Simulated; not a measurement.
Results of a calculation; reference values are marked as such.
Exchange-correlation energy per electron (eV) across the periodic table, ions of charge +4 in their NIST ground configurations, period by period with the f blocks last; some elements are not shown. Code: a radial shooting solver on a logarithmic mesh with Libxc functionals. Model: Dirac Kohn-Sham, PBE, spin-unpolarised, spherical densities, finite nucleus; open shells are shared between the two j in proportion to 2j + 1; Fermi nuclear charge, rms radius of each element as measured or else 0.836 A^(1/3) + 0.57 fm.

C -47.64  N -41.84  O -40.81  F -41.43  Ne -42.95
Mg -47.45  Al -50.13  Si -53.01  P -53.49  S -54.24  Cl -55.09  Ar -56.10
K -57.24  Ca -58.48  Sc -59.81  Ti -61.22  V -62.48  Cr -63.81  Mn -65.20  Fe -66.64  Co -68.13  Ni -69.67  Cu -71.25  Zn -72.86  Ga -74.51  Ge -76.20  As -77.32  Se -78.46  Br -79.56  Kr -80.68
Rb -81.82  Sr -82.97  Zr -85.34  Nb -86.42  Mo -87.53  Tc -88.66  Ru -89.81  Rh -90.97  Pd -92.16  Ag -93.37  Cd -94.59  In -95.83  Sn -97.09  Sb -98.09  Te -99.10  I -100.1  Xe -101.1
Cs -102.1  Ba -103.1  Lu -122.1  Hf -123.5  Ta -124.7  W -125.9  Re -127.1  Os -128.3  Ir -129.5  Pt -130.7  Au -131.9  Hg -133.2  Tl -134.4  Pb -135.7  Bi -136.9  Po -138.0  At -139.2  Rn -140.3
Fr -141.5  Ra -142.7  Lr -163.0  Rf -164.5  Db -166.0  Sg -167.4  Bh -168.9  Hs -170.4
La -104.1  Ce -105.1  Pr -106.3  Nd -107.5  Pm -108.8  Sm -110.0  Eu -111.3  Gd -112.6  Tb -113.9  Dy -115.2  Ho -116.6  Er -117.9  Tm -119.3  Yb -120.7
Ac -143.8  Th -145.0  Pa -146.3  U -147.5  Np -148.8  Pu -150.2  Am -151.5  Cm -152.9  Bk -154.2  Cf -155.6  Es -157.1  Fm -158.5  Md -160.0  No -161.5

Cost: 101 timed runs behind this took 0.02 to 2.2 s of wall time each (median 0.1 s), on one thread (processor not recorded).
